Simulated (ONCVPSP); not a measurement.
**Pseudopotential generation for Pt: ONCV, LDA (Perdew-Wang 92), non-relativistic.**

ONCVPSP 4.0.1 was run on this input:

```
# ATOM AND REFERENCE CONFIGURATION
# atsym  z   nc   nv     iexc    psfile
  Pt 78.00   10    4  -001012      upf
#
#   n    l    f
    1    0    2.00
    2    0    2.00
    2    1    6.00
    3    0    2.00
    3    1    6.00
    3    2   10.00
    4    0    2.00
    4    1    6.00
    4    2   10.00
    4    3   14.00
    5    0    2.00
    5    1    6.00
    5    2    9.00
    6    0    0.50
#
# PSEUDOPOTENTIAL AND OPTIMIZATION
# lmax
    2
#
#   l,   rc,      ep,       ncon, nbas, qcut
    0    1.90    0.00    3    6    8.20
    1    1.85    0.00    4    7    8.80
    2    2.40    0.00    3    8    7.10
#
# LOCAL POTENTIAL
# lloc, lpopt,  rc(5),   dvloc0
    4    2    1.35    0.00
#
# VANDERBILT-KLEINMAN-BYLANDER PROJECTORs
# l, nproj, debl
    0    2    0.40
    1    2    2.30
    2    2    1.50
#
# MODEL CORE CHARGE
# icmod, fcfact, rcfact
    3    5.00    1.55
#
# LOG DERIVATIVE ANALYSIS
# epsh1, epsh2, depsh
   -5.00    5.00    0.04
#
# OUTPUT GRID
# rlmax, drl
    6.00    0.01
#
# TEST CONFIGURATIONS
# ncnf
    4
# nvcnf
#   n    l    f
    4
    5    0    2.00
    5    1    6.00
    5    2    9.00
    6    0    1.00
#
    4
    5    0    2.00
    5    1    6.00
    5    2    9.00
    6    0    0.00
#
    4
    5    0    2.00
    5    1    6.00
    5    2    8.00
    6    0    0.00
#
    5
    5    0    2.00
    5    1    6.00
    5    2    9.00
    6    0    0.00
    6    1    1.00
#
```

Command:

```bash
oncvpspnr.x < Pt.dat > Pt.out
```

Resulting log (shortened: citation, most of the input echo, consistency checks and plot data are left out):

```
ONCVPSP  (Optimized Norm-Conservinng Vanderbilt PSeudopotential)
scalar-relativistic version 4.0.1

#   n    l    f        energy (Ha)
    1    0    2.00    -2.6132285E+03
    2    0    2.00    -4.3499177E+02
    2    1    6.00    -4.1809469E+02
    3    0    2.00    -1.0140908E+02
    3    1    6.00    -9.3443396E+01
    3    2   10.00    -7.8534479E+01
    4    0    2.00    -2.1244995E+01
    4    1    6.00    -1.7831656E+01
    4    2   10.00    -1.1553815E+01
    4    3   14.00    -3.1724165E+00
    5    0    2.00    -3.0857889E+00
    5    1    6.00    -2.0198917E+00
    5    2    9.00    -4.0817650E-01
    6    0    0.50    -2.7504517E-01

Reference configufation results
  iterations    29
  all-electron total energy (Ha)   -1.73264276D+04

Begin loop to  construct optimized pseudo wave functions
and semi-local pseudopoentials for all angular momenta

Calculating optimized projector #   1

 for l=   0

    Fraction of norm inside rc  0.980827
    Optimizing pswf for qcut=   8.21 a_B^-1,  ecut=  33.67 Ha
    Residual kinetic energy error=  1.29D-07 Ha

    Energy error per electron        Cutoff
         Ha          eV             Ha
         0.01000     0.27211       12.81
         0.00100     0.02721       17.54
         0.00010     0.00272       21.15
         0.00001     0.00027       23.73

Calculating optimized projector #   2

 for l=   0

    Fraction of norm inside rc  0.097311
    Optimizing pswf for qcut=   8.21 a_B^-1,  ecut=  33.67 Ha
    Residual kinetic energy error=  5.36D-09 Ha

    Energy error per electron        Cutoff
         Ha          eV             Ha
         0.01000     0.27211       10.22
         0.00100     0.02721       16.99
         0.00010     0.00272       21.79
         0.00001     0.00027       25.50

   Wellstate for l =  1  n =  7
     eigenvalue =   0.2801
     asymptotic potential =   0.7801
     half-point radius =  7.7571

Calculating optimized projector #   1

 for l=   1

    Fraction of norm inside rc  0.944721
    Optimizing pswf for qcut=   8.79 a_B^-1,  ecut=  38.67 Ha
    Residual kinetic energy error=  6.42D-08 Ha

    Energy error per electron        Cutoff
         Ha          eV             Ha
         0.01000     0.27211       10.29
         0.00100     0.02721       13.49
         0.00010     0.00272       23.95
         0.00001     0.00027       29.03

Calculating optimized projector #   2

 for l=   1

    Fraction of norm inside rc  0.038353
    Optimizing pswf for qcut=   8.79 a_B^-1,  ecut=  38.67 Ha
    Residual kinetic energy error=  2.70D-08 Ha

    Energy error per electron        Cutoff
         Ha          eV             Ha
         0.01000     0.27211        7.48
         0.00100     0.02721       10.76
         0.00010     0.00272       22.31
         0.00001     0.00027       28.75

   Wellstate for l =  2  n =  7
     eigenvalue =   1.0918
     asymptotic potential =   1.5918
     half-point radius =  5.0972

Calculating optimized projector #   1

 for l=   2

    Fraction of norm inside rc  0.868954
    Optimizing pswf for qcut=   7.11 a_B^-1,  ecut=  25.25 Ha
    Residual kinetic energy error=  2.21D-08 Ha

    Energy error per electron        Cutoff
         Ha          eV             Ha
         0.01000     0.27211       12.76
         0.00100     0.02721       15.93
         0.00010     0.00272       18.68
         0.00001     0.00027       20.95

Calculating optimized projector #   2

 for l=   2

    Fraction of norm inside rc  0.142469
    Optimizing pswf for qcut=   7.11 a_B^-1,  ecut=  25.25 Ha
    Residual kinetic energy error=  5.69D-08 Ha

    Energy error per electron        Cutoff
         Ha          eV             Ha
         0.01000     0.27211       12.03
         0.00100     0.02721       15.71
         0.00010     0.00272       18.78
         0.00001     0.00027       21.29

Construct Vanderbilt / Kleinmman-Bylander projectors

B matrix Hermiticity error, ll=   0
   1   2    5.1863E-09

  Orthonormal projector coefficients  8.4389E+00  1.0698E+00

B matrix Hermiticity error, ll=   1
   1   2   -4.4963E-09

  Orthonormal projector coefficients  1.8706E+00 -2.1632E-01

B matrix Hermiticity error, ll=   2
   1   2   -5.7732E-09

  Orthonormal projector coefficients -3.8146E-01 -2.2112E-01

Model core correction analysis
  based on d2Exc/dn_idn_j

d2excae - all-electron derivatives

   -2.443509D-02   -2.273237D-02   -1.432689D-02   -1.670161D-03
   -2.273240D-02   -2.192584D-02   -1.542498D-02   -2.248642D-03
   -1.432695D-02   -1.542502D-02   -1.620383D-02   -8.773187D-03
   -1.670142D-03   -2.248524D-03   -8.767925D-03   -3.205400D-02

d2excps - pseudofunction derivatives with no core correction

   -3.963631D-02   -3.215032D-02   -1.632275D-02   -2.863209D-03
   -3.215107D-02   -2.942990D-02   -1.786081D-02   -2.930968D-03
   -1.632302D-02   -1.786095D-02   -1.802082D-02   -8.930871D-03
   -2.863415D-03   -2.930887D-03   -8.925612D-03   -3.214190D-02

rms 2nd derivative error    5.543967E-03

rmatch, rhocmatch    0.8312   15.8708

Teter function model core charge with specified parameters

d2excps - pseudofunction derivatives with core correction

   -2.124310D-02   -1.950135D-02   -1.187493D-02   -1.650722D-03
   -1.950134D-02   -1.935042D-02   -1.373556D-02   -2.172118D-03
   -1.187491D-02   -1.373553D-02   -1.579269D-02   -8.711317D-03
   -1.650696D-03   -2.171995D-03   -8.706056D-03   -3.204611D-02

rms 2nd derivative error    1.864525E-03

Pseudoatom total energy -117.359618

Diagnostic tests using Vanderbilt-Kleinman-Bylander pseudopotentials
  1 or more projectors used as specified by nproj input data

   l    rcore       rmatch      e in        delta e   norm test  slope test

   0   1.9090653   1.9670286  -3.0857889  -0.0000006   0.9999988   0.9999987
   0   1.9090653   1.9670286  -0.2750452   0.0000006   1.0000026   0.9999972

   1   1.8528100   1.9090653  -2.0198917   0.0000001   1.0000001   1.0000001
   1   1.8528100   1.9090653   0.2801083  -0.0000000   1.0000000   1.0000000

   2   2.4106937   2.4838875  -0.4081765  -0.0000019   0.9999967   0.9999934
   2   2.4106937   2.4838875   1.0918235  -0.0000045   1.0000022   1.0000022

 Testing for bound ghosts
   n   l    E NL Schr. Eq   E Basis Diag.   E Cutoff

   1   0       -3.085790       -3.085783     35.58
   2   0       -0.275045       -0.250937     35.58

   2   1       -2.019892       -2.019891     65.40

   3   2       -0.408178       -0.408113     59.45

 Testing for highly-localized positive-energy ghosts
       l    <radius>/rc     E Basis Diag.   E Cutoff

       0        0.999359       13.896266     35.58  WARNING - GHOST(+)

Test configuration 0

   n   l     f        eae           eps        diff
   1   0  2.0000-2613.22847261
   2   0  2.0000 -434.99177220
   2   1  6.0000 -418.09468808
   3   0  2.0000 -101.40908222
   3   1  6.0000  -93.44339590
   3   2 10.0000  -78.53447891
   4   0  2.0000  -21.24499526
   4   1  6.0000  -17.83165599
   4   2 10.0000  -11.55381486
   4   3 14.0000   -3.17241655
   5   0  2.0000   -3.08578894   -3.08578951   -5.72D-07
   5   1  6.0000   -2.01989172   -2.01989164    8.38D-08
   5   2  9.0000   -0.40817650   -0.40817841   -1.92D-06
   6   0  0.5000   -0.27504517   -0.27504452    6.46D-07

    Total energies and differences
      AE_ref= -1.73264276D+04  AE_tst= -1.73264276D+04  dif=  0.00D+00
      PS_ref= -1.17359618D+02  PS_tst= -1.17359618D+02  dif=  1.14D-12
      PSP excitation error= -1.14D-12

Test configuration 1

   n   l     f        eae           eps        diff
   1   0  2.0000-2613.09369092
   2   0  2.0000 -434.85774863
   2   1  6.0000 -417.96063351
   3   0  2.0000 -101.27476665
   3   1  6.0000  -93.30908829
   3   2 10.0000  -78.40026504
   4   0  2.0000  -21.11053483
   4   1  6.0000  -17.69719948
   4   2 10.0000  -11.41937727
   4   3 14.0000   -3.03794465
   5   0  2.0000   -2.95038769   -2.94989589    4.92D-04
   5   1  6.0000   -1.88412177   -1.88391672    2.05D-04
   5   2  9.0000   -0.27353211   -0.27351273    1.94D-05
   6   0  1.0000   -0.16134824   -0.16134047    7.77D-06

    Total energies and differences
      AE_ref= -1.73264276D+04  AE_tst= -1.73265363D+04  dif= -1.09D-01
      PS_ref= -1.17359618D+02  PS_tst= -1.17468360D+02  dif= -1.09D-01
      PSP excitation error= -2.99D-06

Test configuration 2

   n   l     f        eae           eps        diff
   1   0  2.0000-2613.37478907
   2   0  2.0000 -435.13710398
   2   1  6.0000 -418.24006297
   3   0  2.0000 -101.55474654
   3   1  6.0000  -93.58905207
   3   2 10.0000  -78.68002247
   4   0  2.0000  -21.39081494
   4   1  6.0000  -17.97746982
   4   2 10.0000  -11.69960245
   4   3 14.0000   -3.31823453
   5   0  2.0000   -3.23254373   -3.23322462   -6.81D-04
   5   1  6.0000   -2.16700227   -2.16730300   -3.01D-04
   5   2  9.0000   -0.55338653   -0.55343178   -4.52D-05

    Total energies and differences
      AE_ref= -1.73264276D+04  AE_tst= -1.73262602D+04  dif=  1.67D-01
      PS_ref= -1.17359618D+02  PS_tst= -1.17192196D+02  dif=  1.67D-01
      PSP excitation error= -7.23D-06

Test configuration 3

   n   l     f        eae           eps        diff
   1   0  2.0000-2613.85787485
   2   0  2.0000 -435.62168755
   2   1  6.0000 -418.72460545
   3   0  2.0000 -102.03801883
   3   1  6.0000  -94.07236939
   3   2 10.0000  -79.16367130
   4   0  2.0000  -21.87339989
   4   1  6.0000  -18.46004867
   4   2 10.0000  -12.18218547
   4   3 14.0000   -3.80042580
   5   0  2.0000   -3.70535867   -3.70534028    1.84D-05
   5   1  6.0000   -2.63458690   -2.63455413    3.28D-05
   5   2  8.0000   -0.98872099   -0.98821728    5.04D-04

    Total energies and differences
      AE_ref= -1.73264276D+04  AE_tst= -1.73254935D+04  dif=  9.34D-01
      PS_ref= -1.17359618D+02  PS_tst= -1.16425704D+02  dif=  9.34D-01
      PSP excitation error=  1.65D-04

Test configuration 4

   n   l     f        eae           eps        diff
   1   0  2.0000-2613.15348478
   2   0  2.0000 -434.91675199
   2   1  6.0000 -418.01962874
   3   0  2.0000 -101.33420375
   3   1  6.0000  -93.36850701
   3   2 10.0000  -78.45957010
   4   0  2.0000  -21.17016177
   4   1  6.0000  -17.75681805
   4   2 10.0000  -11.47896971
   4   3 14.0000   -3.09756928
   5   0  2.0000   -3.01088280   -3.01115950   -2.77D-04
   5   1  6.0000   -1.94487647   -1.94498390   -1.07D-04
   5   2  9.0000   -0.33213281   -0.33212198    1.08D-05
   6   1  1.0000   -0.06842010   -0.06842393   -3.83D-06

    Total energies and differences
      AE_ref= -1.73264276D+04  AE_tst= -1.73264077D+04  dif=  1.99D-02
      PS_ref= -1.17359618D+02  PS_tst= -1.17339701D+02  dif=  1.99D-02
      PSP excitation error= -7.84D-07
```

oncvpspnr.x prints “scalar-relativistic version” in its banner although the run is non-relativistic.

The run took about 4.6 s on one core of a shared server CPU.
